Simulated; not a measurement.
System: AlSOH5, charge 0, singlet. AlSOH5 (SMILES S.[AlH2][OH]).
B3LYP-D3(BJ)/def2-TZVP minimum from the program:
```
Al
O 1 1.7219
H 2 0.9578 1 122.14
H 1 1.5812 2 115.05 3 -162.27
H 1 1.5861 4 121.77 2 -157.76
S 1 2.6314 4 96.87 5 -104.01
H 6 1.3440 1 92.73 4 -56.95
H 6 1.3449 7 93.16 1 -99.79
```
Charge 0, spin multiplicity 1.

Total energies in cc-pV(D+d)Z, 20 correlated electrons, 11 frozen orbitals. Radicals and triplets start from unrestricted determinants; spin-orbit coupling is neglected. Cores are frozen in correlated methods. No relativity.

| method | program | energy (Eh) | minus CCSDT(Q) (mEh) |
|---|---|---|---|
| HF | unnamed code | -717.28189 | 468.06 |
| MP2 | unnamed code | -717.69505 | 54.90 |
| CCSD | unnamed code | -717.73844 | 11.50 |
| CCSD(T) | unnamed code | -717.74803 | 1.92 |
| CCSDT(Q) | unnamed code | -717.74994 | 0.00 |

Rough core times of the program's runs on a shared machine: CCSD(T) under 20 s, CCSDT(Q) 20 min.
